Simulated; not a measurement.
Mt I, configuration [Rn] 5f14 6d7 7s2 (a chosen configuration; the ground configuration is not known). Calculated with a radial shooting solver on a logarithmic mesh with Libxc functionals: scalar-relativistic Kohn-Sham, HCTH/407, spin-unpolarised, spherical densities, point nucleus.

Unscreened Slater integrals over Kohn-Sham orbitals (cm^-1).

F0(6d,6d): 101380
F2(6d,6d): 52480
F4(6d,6d): 34617
F0(6d,7s): 83384
G2(6d,7s): 30712
F0(6d,6p): 120120
F2(6d,6p): 56393
G1(6d,6p): 61719
G3(6d,6p): 38653
F0(6d,5f): 129680
F2(6d,5f): 36448
F4(6d,5f): 17803
G1(6d,5f): 12774
G3(6d,5f): 11179
G5(6d,5f): 8927.5
F0(7s,7s): 74171
F0(7s,6p): 91415
G1(7s,6p): 9928.6
F0(7s,5f): 95557
G3(7s,5f): 3797.5
F0(6p,6p): 157260
F2(6p,6p): 86084
F0(6p,5f): 184270
F2(6p,5f): 74915
G2(6p,5f): 37645
G4(6p,5f): 29659
F0(5f,5f): 256800
F2(5f,5f): 130480
F4(5f,5f): 86764
F6(5f,5f): 64380

Derived for the open shells (J is the average intra-shell exchange parameter used in DFT+U). 6d: Racah B = F2/49 - 5 F4/441 = 678.5 cm^-1, C = 35 F4/441 = 2747 cm^-1, C/B = 4.05, F4/F2 = 0.660, J = (F2 + F4)/14 = 6221 cm^-1.

Timing: the run behind this took 0.25 s on one thread (processor not recorded).
